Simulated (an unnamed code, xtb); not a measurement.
## Ranking isomers of C4H4FN2+

4 gas-phase structures of C4H4FN2+, from a drawn sample of its isomers (lower ones may exist). Each was relaxed with GFN2-xTB:

A. `Fc1cc[nH+]cn1`, a singlet
B. `Fc1c[nH+]ccn1`, a singlet
C. `Fc1cccn[nH+]1`, a singlet
D. `C[N+]#C[C@H](F)C#N`, a singlet

Q: Make a reasoned guess at their ranking by r2SCAN-D4/def2-SVP single-point energy.

A: Calculated order at r2SCAN-D4/def2-SVP: A (0.0), B (10.9), C (24.4), D (80.3) kcal/mol.

Energies above the lowest of each column, in kcal/mol; the last columns are at PBE0-D3(BJ)/def2-SVP geometries and were run for some of them only (a dash: not run or not comparable):

```csv
structure,GFN2-xTB,HF/STO-3G,r2SCAN-D4/def2-SVP,PBE0-D3(BJ)/def2-SVP,CCSD(T)/def2-SVP + ΔMP2/def2-TZVPP
A,0.0,0.0,0.0,0.0,0.0
B,8.5,13.2,10.9,11.2,11.1
C,18.4,18.5,24.4,24.3,24.2
D,66.6,66.8,80.3,–,–
```

Every level run on A puts it lowest or level with the lowest. Frequencies (GFN2-xTB) were run for A, B, C alone. ΔMP2 is the change of the MP2 energy from the smaller to the larger basis.

Over these structures GFN2-xTB departs from r2SCAN-D4/def2-SVP by 4.3 kcal/mol on average once a common shift is removed. The r2SCAN-D4/def2-SVP energy: about 1.6 s on a shared host (unnamed code).

Hardware used for the timed runs behind this: 2 threads of Intel Xeon. The machines were shared with other jobs. The unnamed code was a development build.
